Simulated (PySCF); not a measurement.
How PBE and PBE0 compare on the dipole moment of molecules with a metal or metalloid centre.

Values in D, from PySCF. Where two bases are given, the first is that of PBE. PBE0 is a level with its own limits.

| system | basis | PBE | PBE0 | PBE − PBE0 |
|---|---|---|---|---|
| C[SiH2]C[CH2][Al]([CH3])[CH3] singlet | def2-SVP | 0.83 | 0.79 | 0.04 |
| Be(Cl)(OH) singlet | def2-TZVP | 2.39 | 2.40 | -0.01 |
| F[SiH2]c1ccc([SiH2]Cl)cc1 singlet | def2-SVP | 0.31 | 0.34 | -0.03 |
| Mn(MeCp)(CO)3 singlet | def2-SVP | 4.27 | 3.89 | 0.37 |
| B(GeH3)2(H) singlet | def2-TZVP | 0.36 | 0.43 | -0.06 |
| Ga(Cl)(SeH)2 singlet | def2-TZVP | 2.31 | 2.40 | -0.09 |
| C[Si](C)(O)O[Si](C)(O)O singlet | def2-SVP | 3.51 | 3.69 | -0.18 |
| Al2(mu-Me)2(Cl)4 singlet | def2-TZVP | 0.00 | 0.00 | 0.00 |
| Al2(mu-Cl)2(Me)4 singlet | def2-SVP | 0.00 | 0.00 | 0.00 |
| selenium hexafluoride singlet | def2-TZVP | 0.00 | 0.00 | 0.00 |
| Hf(Cl)3(OH) singlet | def2-TZVP | 2.84 | 2.86 | -0.03 |
| Ge(I)(Me) singlet | def2-TZVP | 2.00 | 2.21 | -0.21 |
| Al(NMe2)(SiH3)2 singlet | def2-SVP | 2.17 | 1.99 | 0.19 |
| Ga(OH)(NH2)2 singlet | def2-TZVP | 2.02 | 2.11 | -0.10 |
| In(H)(F)2(NH3) singlet | def2-TZVP | 5.20 | 5.32 | -0.12 |
| CO[Si](OC)(OC)[S][Al]([OH])[OH] singlet | def2-SVP | 2.75 | 2.80 | -0.06 |
| Si(H)2(Me)2 singlet | def2-TZVP | 0.82 | 0.80 | 0.02 |
| In2(mu-NH2)2(Me)4 singlet | def2-SVP | 0.00 | 0.00 | 0.00 |
| Al(F)(H)(SH) singlet | def2-TZVP | 1.88 | 1.99 | -0.11 |
| C[Si](O)(O)CCB(O)O singlet | def2-SVP | 0.80 | 0.91 | -0.12 |
| Sn(Me)2(SMe)2 singlet | def2-SVP | 2.15 | 2.28 | -0.13 |
| Cd(Et)(iPr) singlet | def2-SVP | 0.64 | 1.01 | -0.37 |
| In(F)(Cl)2 singlet | def2-TZVP | 0.84 | 0.90 | -0.06 |
| Sn(H)2(Cl)(Et) singlet | def2-TZVP | 3.01 | 3.13 | -0.11 |

The mean difference from PBE0 is -0.05 D (median -0.06) and the mean absolute one 0.10 D (median 0.08); PBE lies above in 4 and below in 20 of 24 cases. It is closest for selenium hexafluoride singlet (0.00), Al2(mu-Cl)2(Me)4 singlet (0.00), Al2(mu-Me)2(Cl)4 singlet (0.00) and furthest off for Mn(MeCp)(CO)3 singlet (0.37), Cd(Et)(iPr) singlet (-0.37), Ge(I)(Me) singlet (-0.21).
